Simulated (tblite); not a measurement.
Compound: C4H6F3N.
SMILES with atom numbers: `[F:1][C:2]([F:3])([F:4])[CH2:5][C@@H:6]1[CH2:7][NH:8]1` (hydrogens: H9, H10 on C5; H11 on C6; H12, H13 on C7; H14 on N8)

Computed with GFN2-xTB (tblite), gas phase: nudged elastic band of 9 images (0 to 8), spring 0.2 eV/Å², climbing image at the end, force threshold 0.05 eV/Å. The top image wasn't refined or checked by frequencies; at this threshold it can lie a kcal/mol or more above the true saddle point of the method.

The band describes a rotation about C2–C5 (CF3 carbon, chain CH2 carbon), followed by the dihedral F3–C2–C5–C6, from the optimised start (-57°) to a second optimised geometry at 63°.

Problem. Give the energy profile along the converged band.

Solution. 
```tsv
image	dihedral (°)	E (kcal/mol)	C2–C5 (Å)	F3···C6 (Å)	largest true force (eV/Å)
0	-57	0.00	1.516	2.87	0.01
1	-41	0.40	1.518	2.76	0.04
2	-26	1.06	1.522	2.69	0.04
3	-10	1.63	1.526	2.65	0.03
4	5	1.80	1.527	2.65	0.03
5	20	1.45	1.525	2.68	0.04
6	35	0.78	1.520	2.73	0.05
7	50	0.18	1.516	2.81	0.04
8	63	0.00	1.516	2.92	0.01
```

Barriers of this band. The top is image 4 at 5°: 1.8 kcal/mol in either direction, as the ends lie within 0.002 eV of each other. The central bond is 0.011 Å longer at the top than at the start.

Problem. What rate follows at 250 K for crossing this barrier forward?

Solution. Taking the electronic barrier for the free energy of activation (no zero-point or entropy terms, transmission 1), rate = (kT/h)·exp(−ΔE/kT) ≈ 1 × 10^11 s⁻¹, whose inverse is 7 × 10^-12 s. An error of 1 kcal/mol in the barrier changes this by a factor of 7, and the method and the loose band can each miss by that much or more. The barrier is only 3.6 kT, where transition-state theory is rough.

Problem. How long is the path, and how are the images spaced?

Solution. Cartesian distances between aligned neighbours (all atoms, Å): 0.54, 0.50, 0.51, 0.50, 0.50, 0.50, 0.50, 0.47; the sum is 4.01 Å, and the top lies 51 % of the way along.

What follows is the cost of the whole band run. Time: 2.0 s; peak memory 0.19 GiB. Hardware: Arm Neoverse V1, one thread, shared host with 32 logical CPUs at a one-minute load of 10.
